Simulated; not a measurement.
Values are calculated unless marked as measured or tabulated.
Problem. Fm3+, configuration [Rn] 5f9 6d1 7s1 (not the ground configuration). Level of theory: scalar-relativistic Kohn-Sham, PBE, spin-polarised, spherical densities, finite nucleus; open shells are filled with parallel spins first (spin-orbit coupling, left out, can overturn this in heavy ions); Fermi nuclear charge, rms radius 5.89 fm (estimated from 0.836 A^(1/3) + 0.57 fm) (a radial shooting solver on a logarithmic mesh with Libxc functionals). Some entries of the table are withheld. Estimate them.

orbital,occ.,eigenvalue (eV),r(max) (bohr),<r> (bohr)
1s up,1,-142604.2,0.006920,0.01200
1s down,1,-142604.1,0.006920,0.01200
2s up,1,-27593.71,0.04225,0.05032
2s down,1,-27593.65,0.04225,0.05032
2p up,3,-22191.67,0.03708,0.04811
2p down,3,-22191.61,0.03708,0.04811
3s up,1,-7182.270,0.1203,0.1301
3s down,1,-7181.449,0.1203,0.1301
3p up,3,-5710.730,0.1253,0.1364
3p down,3,-5709.853,0.1253,0.1364
3d up,5,-4593.569,0.1029,0.1247
3d down,5,-4592.862,0.1029,0.1246
4s up,1,-1948.382,0.2669,0.2794
4s down,1,-1947.844,0.2669,0.2794
4p up,3,-1469.226,0.2894,0.3047
4p down,3,-1468.779,0.2895,0.3047
4d up,5,-1043.628,0.2919,0.3149
4d down,5,-1043.121,0.2919,0.3148
4f up,7,-613.4466,0.2495,0.3046
4f down,7,-612.6479,0.2496,0.3045
5s up,1,-483.0294,0.5432,0.5667
5s down,1,-480.5576,0.5426,0.5657
5p up,3,-329.3073,0.6082,0.6421
5p down,3,-326.2028,0.6073,0.6408
5d up,5,-183.0759,0.6769,0.7379
5d down,5,-179.5352,0.6754,0.7367
6s up,1,-100.7262,1.121,1.210
6s down,1,-97.5430,1.124,1.215
6p up,3,-62.1215,1.342,(1)
6p down,3,-59.4587,1.348,(2)
5f up,7,-48.3027,0.8077,0.9992
5f down,2,-44.7226,0.8063,1.006
6d up,1,-29.1028,(3),(4)
7s up,1,-28.3213,2.543,2.757
6d down,0,-26.9195,(5),(6)
7s down,0,-26.3099,2.572,2.778

Solution. 
(1) 6p up <r> (bohr): 1.487
(2) 6p down <r> (bohr): 1.495
(3) 6d up r(max) (bohr): 1.803
(4) 6d up <r> (bohr): 2.106
(5) 6d down r(max) (bohr): 1.810
(6) 6d down <r> (bohr): 2.126

Cost: the calculation behind this took 0.38 s of wall time on one thread (processor not recorded).
